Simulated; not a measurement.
Ionisation ladder of uranium, from U52+ to U57+. Each ion is in the ground configuration listed by NIST, and IE = E(next ion) - E(this ion). All-electron calculation, scalar-relativistic Kohn-Sham, r2SCAN, spin-polarised, spherical densities, finite nucleus; open shells are filled with parallel spins first (spin-orbit coupling, left out, can overturn this in heavy ions); meta-GGA in the generalised Kohn-Sham scheme; Fermi nuclear charge, rms radius 5.8571 fm. Program: a radial shooting solver on a logarithmic mesh with Libxc functionals.

species      configuration  E (hartree)  IE, Delta-SCF (eV)  -e(HOMO) (eV)     HOMO  <r> HOMO (bohr)  IE, NIST (eV)    kind  error (eV)
U52+              [Kr] 4d4  -25978.6517              3052.1         3017.9    4d up            0.308           3073  theory       -20.9
U53+              [Kr] 4d3  -25866.4909              3124.7         3090.4    4d up            0.306           3147  theory       -22.3
U54+              [Kr] 4d2  -25751.6605              3197.5         3163.1    4d up            0.304           3228  theory       -30.5
U55+              [Kr] 4d1  -25634.1556              3270.4         3236.0    4d up            0.303           3301  theory       -30.6
U56+                  [Kr]  -25513.9720              3689.8         3656.7       4p            0.305           3602  theory       +87.8
U57+     [Ar] 3d10 4s2 4p5  -25378.3733              3760.8         3728.3  4p down            0.303           3675  theory       +85.8

Reference values: NIST Atomic Spectra Database (exp. = measured, semi-emp. = semi-empirical, theory = theoretical value adopted there). The ionisation energy per charge of the ion left behind rises most, in proportion, at U56+ ([Kr]), from 58.399 to 64.734 eV. Open shells are spherical and high-spin; term and fine-structure splittings are not resolved. Spin-orbit splitting is averaged out at the scalar-relativistic level.

Cost: 7 timed runs behind this needed 0.19 to 4.8 s of wall time each (median 0.2 s), on one thread (processor not recorded).
